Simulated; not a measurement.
The numbers below are computed, except where a source is named.
Problem. Species: Lv. Configuration: [Rn] 5f14 6d10 7s2 7p4 (a chosen configuration; the ground configuration is not known). Level of theory: scalar-relativistic Kohn-Sham, r2SCAN, spin-polarised, spherical densities, finite nucleus; open shells are filled with parallel spins first (spin-orbit coupling, left out, can overturn this in heavy ions); meta-GGA in the generalised Kohn-Sham scheme; Fermi nuclear charge, rms radius 6.12 fm (estimated from 0.836 A^(1/3) + 0.57 fm) (a radial shooting solver on a logarithmic mesh with Libxc functionals). Some entries of the table are withheld. Estimate them.

orbital  occ.  eigenvalue (Ry)  <r^2> (bohr^2)  <1/r> (bohr^-1)
1s up       1        -15596.73       0.0001233            206.4
1s down     1        -15596.73       0.0001233            206.4
2s up       1        -3238.061        0.001783            48.70
2s down     1        -3238.061        0.001783            48.70
2p up       3        -2364.996        0.001944            32.97
2p down     3        -2364.995        0.001944            32.97
3s up       1        -877.7248         0.01171            17.14
3s down     1        -877.7240         0.01171            17.14
3p up       3        -645.6210         0.01455            12.94
3p down     3        -645.6203         0.01455            12.94
3d up       5        -515.0439         0.01255            11.53
3d down     5        -515.0433         0.01255            11.53
4s up       1        -256.6822         0.05222            7.450
4s down     1        -256.6809         0.05222            7.450
4p up       3        -181.6198         0.06784            5.914
4p down     3        -181.6186         0.06784            5.914
4d up       5        -131.8339         0.07345            5.261
4d down     5        -131.8326         0.07345            5.261
4f up       7        -87.09903         0.06586            4.880
4f down     7        -87.09772         0.06586            4.880
5s up       1        -69.60124          0.2000            3.524
5s down     1        -69.59749          0.2000            3.524
5p up       3        -44.57001          0.2727            2.836
5p down     3        -44.56725          0.2727            2.836
5d up       5        -26.13042          0.3459            2.434
5d down     5        -26.12729          0.3458            2.434
6s up       1        -14.21570          0.7932            1.646
6s down     1        -14.20699          0.7937            1.646
5f up       7         -9.38379          0.4732            2.020
5f down     7         -9.37937          0.4731            2.020
6p up       3         -7.08489           1.238            1.259
6p down     3         -7.08198           1.238            1.259
6d up       5         -1.99886           2.275              (1)
6d down     5         -1.98502           2.226              (2)
7s up       1         -1.65877           4.423           0.6538
7s down     1         -1.58139           4.230           0.6701
7p up       3         -0.44279           10.19           0.4199
7p down     1         -0.31931           11.09           0.4106

Solution. 
(1) 6d up <1/r> (bohr^-1): 0.9198
(2) 6d down <1/r> (bohr^-1): 0.9262

Time and hardware: the calculation behind this took 0.38 s on one thread of Intel Xeon Platinum 8488C. The host was shared, so the time is rough.
